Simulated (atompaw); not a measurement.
**Building the PAW (atompaw) potential for Cm (Z = 96) (LDA (PW92), scalar-relativistic).**

Input for atompaw 4.2.0.5:

```
Cm 96
LDA-PW scalarrelativistic loggrid 2001 logderivrange -6 5 276
7 7 6 5 0 0
7 0 1
7 1 1
6 2 1
5 3 7
0 0 0
c
c
c
c
c
v
v
c
c
c
c
v
v
c
c
c
v
c
v
3
2.55 2.15 2.00 2.45
n
n
y
0.5
n
y
0.55
n
bloechl besselshape
4 0.5 troulliermartins
PWSCFOUT
UPFDX 0.0125d0 UPFXMIN -7.d0 UPFZMESH 96.d0
END
```

Command:

```bash
atompaw < Cm.input > Cm.log
```

The program printed (summary file):

```
Completed calculations for Cm (AE)

 Exchange-correlation type: LDA, Perdew-Wang correlation

 Radial integration grid is logarithmic
 r0 =   7.2470609E-05 h =   6.9571785E-03   n =      2001 rmax =   8.0000000E+01

 Scalar relativistic calculation

 AEatom converged in  34 iterations
   nz     =  96.00
   delta  =       1.172655247150E-14

 All Electron Orbital energies:
  n  l      occupancy      energy
  1  0      2.0000000E+00 -9.4734536E+03
  2  0      2.0000000E+00 -1.8010843E+03
  3  0      2.0000000E+00 -4.6121641E+02
  4  0      2.0000000E+00 -1.2066865E+02
  5  0      2.0000000E+00 -2.7638472E+01
  6  0      2.0000000E+00 -4.2542080E+00
  7  0      1.0000000E+00 -4.1938317E-01
  2  1      6.0000000E+00 -1.4715715E+03
  3  1      6.0000000E+00 -3.7077287E+02
  4  1      6.0000000E+00 -9.1201772E+01
  5  1      6.0000000E+00 -1.8301298E+01
  6  1      6.0000000E+00 -2.0345827E+00
  7  1      1.0000000E+00 -1.3961745E-01
  3  2      1.0000000E+01 -2.9779257E+02
  4  2      1.0000000E+01 -6.3472554E+01
  5  2      1.0000000E+01 -9.0118500E+00
  6  2      1.0000000E+00 -2.4962768E-01
  4  3      1.4000000E+01 -3.4708219E+01
  5  3      7.0000000E+00 -6.2484264E-01

 Total energy
   Total                    :   -62420.48660779737838

 ---
 Completed calculations for Cm (SC)

 Exchange-correlation type: LDA, Perdew-Wang correlation

 Radial integration grid is logarithmic
 r0 =   7.2470609E-05 h =   6.9571785E-03   n =      2001 rmax =   8.0000000E+01

 Scalar relativistic calculation

 SCatom converged in   4 iterations
   nz     =  96.00
   delta  =       1.618544109919E-15

 Valence Electron Orbital energies:
  n  l      occupancy      energy
   6  0      2.0000000E+00 -4.2542080E+00
   7  0      1.0000000E+00 -4.1938318E-01
   6  1      6.0000000E+00 -2.0345827E+00
   7  1      1.0000000E+00 -1.3961745E-01
   6  2      1.0000000E+00 -2.4962768E-01
   5  3      7.0000000E+00 -6.2484264E-01

 Total energy
   Total                    :   -62420.48660779673082
   Valence                  :    -1150.63609054602989

 PAW parameters:
       lmax =            3
         rc =    2.5553669194343436
        irc =         1506
   rc_shape =    2.1623992821136784
    rc_vloc =    2.0030815203323291
    rc_core =    2.4508907791882248
   Vloc: Norm-conserving Troullier-Martins with l= 4;e=   5.0000E-01
   Projector type: Bloechl + Gram-Schmidt ortho.
   Bessel compensation charge shape zeroed at   2.1624E+00

 Number of basis functions     8
 No.   n  nodes  l      Energy         Cp coeff         Occ
  1    6    5    0   -0.4254208E+01 -0.1654743E+02  0.2000000E+01
  2    7    6    0   -0.4193832E+00 -0.2038187E+02  0.1000000E+01
  3    6    4    1   -0.2034583E+01 -0.1379369E+02  0.6000000E+01
  4    7    5    1   -0.1396174E+00 -0.1623858E+02  0.1000000E+01
  5    6    3    2   -0.2496277E+00 -0.1041983E+02  0.1000000E+01
  6  999    4    2    0.5000000E+00  0.6567076E+01  0.0000000E+00
  7    5    1    3   -0.6248426E+00  0.3450740E+01  0.7000000E+01
  8  999    2    3    0.5500000E+00  0.5627619E+01  0.0000000E+00

 Eigenvalues of overlap operator (in the basis of projectors):
    1        1.24966527E-02
    2        1.73221102E-02
    3        9.41094775E-02
    4        8.19112541E-01
    5        1.29747161E+00
    6        2.25278913E+00
    7        3.34153045E+00
    8        5.65818780E+00

 Orbital leakage outside PAW augmentation regions
   orb  is_core?  %out_of_sphere
   1 0    T           0.00
   2 0    T           0.00
   3 0    T          -0.00
   4 0    T           0.00
   5 0    T           0.00
   6 0    F           1.08
   7 0    F          83.58
   2 1    T           0.00
   3 1    T          -0.00
   4 1    T          -0.00
   5 1    T           0.00
   6 1    F           7.49
   7 1    F          96.42
   3 2    T          -0.00
   4 2    T           0.00
   5 2    T           0.00
   6 2    F          56.37
   4 3    T           0.00
   5 3    F           3.32

 Summary of PAW energies
   Total valence energy     :  -1150.63608808954541
   Smooth energy            :   -145.53349495505728
   One center               :  -1005.10259313448819
   Smooth kinetic           :    158.48634312562626
   Vloc energy              :   -240.26360906757364
   Smooth exch-corr         :    -77.59513695761349
   One-center xc            :   -912.05944775814805
```

Note: ghost state, extra bound levels that the all-electron valence spectrum of the same l lacks: s at -20.6 eV. A true bound ghost makes a file unfit for plane-wave use.

The run took about 11 s on one core of a shared server CPU.
